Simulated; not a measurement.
Reactions of `CCB(C)[SiH3]`.

Isolated molecules relaxed with PBE0-D4/def2-TZVP; ΔE leaves out vibrations. CCSD(T)/CBS is the MP2 limit (def2-TZVPP, def2-QZVPP) plus CCSD(T) − MP2 in def2-TZVPP, frozen cores. Functionals use def2-TZVPP. Elements past krypton have def2 core potentials. For In, Sc, Sn outer-core shells are correlated without core-valence functions, which leaves a few kJ/mol of doubt a bond. Scalar relativity is left out up to krypton. One conformer a species, not always the lowest.

| reaction | ωB97M-V (kJ/mol) | PBE-D4 (kJ/mol) |
| --- | --- | --- |
| `CCB(C)[SiH3]` + `C[NH][InH2]` → `C[NH][InH][CH3]` + `CB(C)[SiH3]` | -33 | -33 |
| `CCB(C)[SiH3]` + `C=C=C[SiH3]` → `[SiH3]C=C=C[SiH3]` + `CBCC` | -38 | -26 |
| `CCB(C)[SiH3]` + `[OH][Sc]([Cl])[Cl]` → `[SiH3][O][Sc]([Cl])[Cl]` + `CBCC` | -128 | -105 |
| `CCB(C)[SiH3]` + `[OH][InH][Cl]` → `C[CH2][In]([OH])[Cl]` + `CB[SiH3]` | 32 | 30 |
| `CCB(C)[SiH3]` + `O[CH2][SnH3]` → `C[CH](O)[SnH3]` + `CB(C)[SiH3]` | -24 | -20 |

(1) Give the CCSD(T)/CBS values in the same order. (Best estimate.)

Largest T1 diagnostic: 0.016, for `C[NH][InH2]`.

Answers

(1) The program gave: -37, -35, -130, 22, -23 kJ/mol.

Wall times of runs on species here (5 to 16 atoms): PBE-D4/def2-TZVPP single point (14 runs), 0.8 to 4 s each; CCSD(T)/def2-TZVPP single point (14 runs), 16 s to 10 min each. They ran on 2 to 4 threads of various AMD EPYC, Arm Neoverse and Intel Xeon processors (where recorded). Some hosts were shared with other jobs. The program was a development build.
